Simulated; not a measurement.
Reactions of `O[PH][SbH2]`.

Calculated with an electronic-structure code (gas phase, PBE0-D4/def2-TZVP geometries, no zero-point term in ΔE). CCSD(T)/CBS adds triple-zeta CCSD(T) − MP2 to the extrapolated MP2 energy (def2 sets, frozen cores). This one scheme is used for every species. Functionals use def2-TZVPP. def2 core potentials past Kr. For Ga, In, Sb, Se outer-core shells are correlated without core-valence functions, which leaves a few kJ/mol of doubt a bond. Scalar relativity is left out up to krypton. Each species was taken in one conformer, which may not be the lowest. Close contacts that the SMILES don't draw, and that count in the energies: Ga···O 2.19 Å in `OP[SiH2][GaH2]`.

```json
{"reaction": "`O[PH][SbH2]` + H₂S → `OPS` + `[SbH3]`", "PBE0-D4 (kJ/mol)": "-3", "PBE-D4 (kJ/mol)": "-4", "MP2/CBS(def2) (kJ/mol)": "1", "B2PLYP (kJ/mol)": "-4", "CCSD(T)/CBS(def2) (kJ/mol)": "-1"}
{"reaction": "`O[PH][SbH2]` + `N[SiH3]` → `OPN[SiH3]` + `[SbH3]`", "PBE0-D4 (kJ/mol)": "6", "PBE-D4 (kJ/mol)": "11", "MP2/CBS(def2) (kJ/mol)": "6", "B2PLYP (kJ/mol)": "0", "CCSD(T)/CBS(def2) (kJ/mol)": "3"}
{"reaction": "`O[PH][SbH2]` + `O[SiH3]` → `O[SiH2]PO` + `[SbH3]`", "PBE0-D4 (kJ/mol)": "15", "PBE-D4 (kJ/mol)": "16", "MP2/CBS(def2) (kJ/mol)": "28", "B2PLYP (kJ/mol)": "20", "CCSD(T)/CBS(def2) (kJ/mol)": "20"}
{"reaction": "`O[PH][SbH2]` + `SC[SiH2]S` → `SC[SiH2][SbH2]` + `OPS`", "PBE0-D4 (kJ/mol)": "21", "PBE-D4 (kJ/mol)": "19", "MP2/CBS(def2) (kJ/mol)": "22", "B2PLYP (kJ/mol)": "22", "CCSD(T)/CBS(def2) (kJ/mol)": "22"}
{"reaction": "`O[PH][SbH2]` + `[CH3][InH2]` → `O[PH][InH2]` + `[CH3][SbH2]`", "PBE0-D4 (kJ/mol)": "0", "PBE-D4 (kJ/mol)": "1", "MP2/CBS(def2) (kJ/mol)": "3", "B2PLYP (kJ/mol)": "-1", "CCSD(T)/CBS(def2) (kJ/mol)": "-1"}
{"reaction": "`O[PH][SbH2]` + `CC[SiH2]O` → `CC[SiH2][SbH2]` + `OPO`", "PBE0-D4 (kJ/mol)": "41", "PBE-D4 (kJ/mol)": "42", "MP2/CBS(def2) (kJ/mol)": "45", "B2PLYP (kJ/mol)": "48", "CCSD(T)/CBS(def2) (kJ/mol)": "44"}
{"reaction": "`O[PH][SbH2]` + `O[SiH2]OC[SiH3]` → `[SiH3]C[O][SbH2]` + `O[SiH2]PO`", "PBE0-D4 (kJ/mol)": "133", "PBE-D4 (kJ/mol)": "124", "MP2/CBS(def2) (kJ/mol)": "139", "B2PLYP (kJ/mol)": "137", "CCSD(T)/CBS(def2) (kJ/mol)": "133"}
{"reaction": "`O[PH][SbH2]` + `[SiH3][GaH2]` → `OP[SiH2][GaH2]` + `[SbH3]`", "PBE0-D4 (kJ/mol)": "-18", "PBE-D4 (kJ/mol)": "-16", "MP2/CBS(def2) (kJ/mol)": "-12", "B2PLYP (kJ/mol)": "-12", "CCSD(T)/CBS(def2) (kJ/mol)": "-17"}
{"reaction": "`O[PH][SbH2]` + `[SiH3][SeH]` → `OP[SiH2][SeH]` + `[SbH3]`", "PBE0-D4 (kJ/mol)": "14", "PBE-D4 (kJ/mol)": "15", "MP2/CBS(def2) (kJ/mol)": "25", "B2PLYP (kJ/mol)": "20", "CCSD(T)/CBS(def2) (kJ/mol)": "19"}
{"reaction": "`O[PH][SbH2]` + `CB[SiH2]O` → `O[SiH2]PO` + `C[BH][SbH2]`", "PBE0-D4 (kJ/mol)": "-15", "PBE-D4 (kJ/mol)": "-12", "MP2/CBS(def2) (kJ/mol)": "-23", "B2PLYP (kJ/mol)": "-16", "CCSD(T)/CBS(def2) (kJ/mol)": "-20"}
```

Largest T1 diagnostic: 0.015, for `O[PH][InH2]`.

Wall-clock times of runs on species here (3 to 13 atoms): PBE-D4/def2-TZVPP single point (24 runs), 0.2 to 14 s each on 2 to 4 threads; PBE0-D4/def2-TZVPP single point (24 runs), 0.25 to 13 s each on 2 to 4 threads; PBE0-D4/def2-TZVP relaxation (24 runs), 0.6 s to 2.2 min each on 2 to 4 threads, plus one NVIDIA H100 GPU for one of the runs; CCSD(T)/def2-TZVPP single point (24 runs), 0.3 s to 6.8 min each on 2 to 4 threads, plus one NVIDIA H100 GPU for one of the runs; PBE0-D4/def2-TZVP vibrational analysis (21 runs), 2.9 s to 5.1 min each on 2 to 4 threads, plus one NVIDIA H100 GPU for one of the runs. They ran on various AMD EPYC, Arm Neoverse and Intel Xeon processors (where recorded). Some hosts and some GPUs were shared, and the program was a development build.
